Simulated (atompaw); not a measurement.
# Cutoff test, curium (Cm), PAW (atompaw)

Cm, PAW, made with atompaw 4.2.0.5 (PBE, scalar-relativistic). Core [Xe] 4f14 5d10, reference 5f7 6s2 6p6 6d1 7s1 7p0 (charge +1). Waves: 6s (bound): rc 2.45 bohr; 7s (bound): rc 2.65 bohr; 6p (bound): rc 2.15 bohr; 7p (bound, empty): rc 2.65 bohr; 6d (bound): rc 2.65 bohr; 6d channel at 0.55 Ry: rc 2.65 bohr; 5f (bound): rc 1.45 bohr; 5f channel at -0.05 Ry: rc 2.65 bohr. Local part: bessel scheme, radius 2.00 bohr. Core correction: smooth core density matched at 1.60 bohr. Augmentation charge: besselshape compensation charge, radius 2.00 bohr; PAW radius 2.65 bohr; waves and projectors: custom polynom gramschmidtortho.

The pseudo-atom Hamiltonian at the reference potential is diagonalised in spherical Bessel functions j_l(qr) that vanish at 20 bohr, with q² up to the cutoff. All-electron valence levels (Ry): 6s -4.5927, 7s -0.7267, 6p -2.3797, 7p -0.4027, 6d -0.5755, 5f -0.9712.

Task: How do the lowest levels (Ry) of each channel move with the cutoff, and are there ghosts?

Result:

```
cutoff (Ry)     s #1     s #2     s #3     p #1     p #2     p #3     d #1     d #2     f #1     f #2  Σ f·Δε (mRy)
          8  -4.5885  -0.7263  -0.2182  -2.2773  -0.4002  -0.1292  -0.5653  -0.1473  -0.0770   0.0174        6892.9
         12  -4.5917  -0.7265  -0.2182  -2.3752  -0.4025  -0.1297  -0.5752  -0.1488  -0.0772   0.0171        6288.0
         21  -4.5927  -0.7267  -0.2183  -2.3793  -0.4027  -0.1298  -0.5755  -0.1488  -0.0772   0.0169        6260.5
         30  -4.5927  -0.7267  -0.2183  -2.3797  -0.4027  -0.1298  -0.5755  -0.1488  -0.4676  -0.0772        3525.2
         40  -4.5927  -0.7267  -0.2183  -2.3797  -0.4027  -0.1298  -0.5755  -0.1488  -0.8603  -0.0772         776.1
         50  -4.5927  -0.7267  -0.2183  -2.3797  -0.4027  -0.1298  -0.5755  -0.1488  -0.9575  -0.0772          95.7
         70  -4.5927  -0.7267  -0.2183  -2.3797  -0.4027  -0.1298  -0.5755  -0.1488  -0.9658  -0.0772          38.1
         90  -4.5927  -0.7267  -0.2183  -2.3797  -0.4027  -0.1298  -0.5755  -0.1488  -0.9700  -0.0772           8.7
        110  -4.5927  -0.7267  -0.2183  -2.3797  -0.4027  -0.1298  -0.5755  -0.1488  -0.9708  -0.0772           2.9
        160  -4.5927  -0.7267  -0.2183  -2.3797  -0.4027  -0.1298  -0.5755  -0.1488  -0.9711  -0.0772           0.4
        200  -4.5927  -0.7267  -0.2183  -2.3797  -0.4027  -0.1298  -0.5755  -0.1488  -0.9712  -0.0772           0.1
        400  -4.5927  -0.7267  -0.2183  -2.3797  -0.4027  -0.1298  -0.5755  -0.1488  -0.9712  -0.0772           0.0
```

Result: no extra level below or beside the all-electron valence levels (s, p, d, f tested); 10 mRy is reached at 90 Ry and 1 mRy at 160 Ry.

The atompaw run behind this took 10 s of wall time on one thread (processor not recorded).
